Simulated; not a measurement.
B2Cl4, charge +2, singlet, geometry from GFN2-xTB of the parent state (a state made from the parent by changing its charge); PBE0/3-21G.

Here is a job for the program.
Input:
```yaml
crystal:
  periodic: [false, false, false]
  atoms:
    - {symbol: Cl, position_ang: [-1.72231116, -1.20807352, 0.89204460]}
    - {symbol: B, position_ang: [-0.84531679, -0.07852237, -0.06467927]}
    - {symbol: Cl, position_ang: [-1.75980786, 0.88461581, -1.15847834]}
    - {symbol: B, position_ang: [0.84531679, 0.07852237, 0.06467927]}
    - {symbol: Cl, position_ang: [1.91510219, -0.85476349, -0.90736095]}
    - {symbol: Cl, position_ang: [1.56701683, 1.17822120, 1.17379469]}
basis:
  gaussian:
    orbitals: 3-21G.json
hamiltonian:
  xc: pbe0
total_charge: 2
```
The basis file holds 3-21G in the JSON format of the Basis Set Exchange.

The log (banner, timings and long lists left out):

```
Functional definition: PBE0
798 factors; integrals over basis functions are off by at most 2.1e-4 eV
mean field evaluation 1: about -51150.7424 eV, gradient 1.6e1 eV
mean field evaluation 2: about -51151.2532 eV, gradient 8.8e0 eV
mean field evaluation 4: about -51151.4227 eV, gradient 6.2e-1 eV
mean field evaluation 8: about -51151.5363 eV, gradient 3.1e-2 eV
mean field evaluation 16: about -51151.5363 eV, gradient 2.3e-5 eV
mean field -51151.53633256 eV, -1879.7842884650 hartree, gradient 2.3e-5 eV, S^2 0.000000; 1 other end points of the search recorded, 0 dependent functions left out
reference -51151.53635359 eV, -1879.7842892379 hartree; 38, 38 occupied and 32, 32 virtual orbitals, 798 factors
Total energy: -51151.53635359 eV, -1879.7842892379 hartree
```
